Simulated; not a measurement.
Basis-set series for CH₄B₂O (`B1CBO1`). Charge 0, multiplicity 1. The geometry is a stationary point of PBE0-D4/def2-TZVP.

| functional | basis | functions | energy (Eh) | HOMO (eV) | LUMO (eV) |
| --- | --- | --- | --- | --- | --- |
| PBE0-D4 | def2-SVP | 76 | -165.16619 | -8.15 | -0.51 |
| PBE0-D4 | def2-TZVPP | 180 | -165.35054 | -8.18 | -0.64 |
| ωB97M-V | def2-SVP | 76 | -165.29162 | -10.39 | 1.65 |
| ωB97M-V | def2-TZVPP | 180 | -165.48331 | -10.45 | 1.35 |

Task: Give the rows for def2-QZVPP. (Best estimate.)

Result: Computed: 
| functional | basis | functions | energy (Eh) | HOMO (eV) | LUMO (eV) |
| --- | --- | --- | --- | --- | --- |
| PBE0-D4 | def2-QZVPP | 348 | -165.36031 | -8.19 | -0.67 |
| ωB97M-V | def2-QZVPP | 348 | -165.49230 | -10.45 | 1.19 |

Positive LUMOs are unbound and depend on the basis.

Wall-clock times of runs on this molecule (8 atoms): PBE0-D4/def2-SVP single point, 0.85 s; PBE0-D4/def2-TZVP vibrational analysis, 45 s. They ran on 2 threads of Arm Neoverse V1. The hosts were shared, and the program was a development build.
